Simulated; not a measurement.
## Input wanted

The species is CH3BClFO (8 atoms), meant as a singlet with charge 0. As SMILES, `O=BCl.CF`.

```xyz
8

O     1.0196    0.6062    0.6270
B     0.1131    0.0666    0.0695
Cl   -1.1326   -0.6728   -0.6965
C    -3.8727   -1.7017   -0.5416
F    -3.4585   -1.6463    0.7698
H    -4.3534   -0.7567   -0.8045
H    -4.5827   -2.5238   -0.6575
H    -3.0048   -1.8678   -1.1837
```

Settings wanted:

```json
{
  "basis set": "def2-SVPD",
  "task": "energy",
  "method": "CCSD(T)",
  "reference": "RHF",
  "relativity": "none",
  "accuracy": "medium",
  "frozen core orbitals": "9"
}
```

Q: Give a job that does this.

A: This one ran through:

run.yaml:
```yaml
basis:
  gaussian: {orbitals: def2-SVPD}
crystal:
  periodic: [false, false, false]
  atoms:
    - {symbol: O, position_ang: [1.019560, 0.606200, 0.626990]}
    - {symbol: B, position_ang: [0.113080, 0.066620, 0.069470]}
    - {symbol: Cl, position_ang: [-1.132640, -0.672810, -0.696460]}
    - {symbol: C, position_ang: [-3.872750, -1.701660, -0.541590]}
    - {symbol: F, position_ang: [-3.458470, -1.646260, 0.769760]}
    - {symbol: H, position_ang: [-4.353370, -0.756700, -0.804540]}
    - {symbol: H, position_ang: [-4.582650, -2.523810, -0.657520]}
    - {symbol: H, position_ang: [-3.004760, -1.867750, -1.183650]}
correlation: {method: ccsd_t, frozen_orbitals: {B: 1, C: 1, Cl: 5, F: 1, H: 0, O: 1}}
scf: {omitted_lower_state_checks: [cluster_reference, increment]}
```

```bash
$ dft run run.yaml --threads 1 --pin off --max-ram 2610MiB --events-out events.jsonl --progress --plain --runs-dir runs
```

Calculated total energy: -698.66776 Eh.

The run behind this (8 atoms in its input) took 97 s (wall time) on one thread of Intel Xeon at 2.5 GHz (Skylake/Cascade Lake). The host was shared, and the program was a development build.
